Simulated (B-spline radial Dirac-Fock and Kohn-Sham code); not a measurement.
**Magnetic form factor of the 4d shell of At⁴²⁺**

System: astatine as At⁴²⁺, 1s2 2s2 2p6 3s2 3p6 3d10 4s2 4p6 4d7.

The computed values come from a radial B-spline solver: Dirac-Fock orbitals of the configuration average with a finite nucleus. ⟨j_K⟩ is the integral of the 4d radial density with the spherical Bessel function j_K(4πsr), s = sin θ/λ.

```
s (Å⁻¹)    ⟨j0⟩    ⟨j2⟩    ⟨j4⟩
      0  1.0000  0.0000  0.0000
   0.05  0.9974  0.0010  0.0000
   0.06  0.9962  0.0015  0.0000
   0.08  0.9933  0.0027  0.0000
    0.1  0.9896  0.0042  0.0000
   0.13  0.9824  0.0070  0.0000
   0.16  0.9735  0.0106  0.0000
   0.21  0.9547  0.0180  0.0001
   0.26  0.9313  0.0271  0.0003
   0.34  0.8851  0.0449  0.0008
   0.43  0.8218  0.0687  0.0019
   0.55  0.7234  0.1040  0.0048
    0.7  0.5874  0.1490  0.0113
   0.89  0.4135  0.1978  0.0250
   1.13  0.2231  0.2325  0.0504
   1.45  0.0579  0.2233  0.0896
```

Radial moments of the shell: ⟨r²⟩ = 0.1422, ⟨r⁴⟩ = 0.02962, ⟨r⁶⟩ = 0.008141 in powers of bohr.
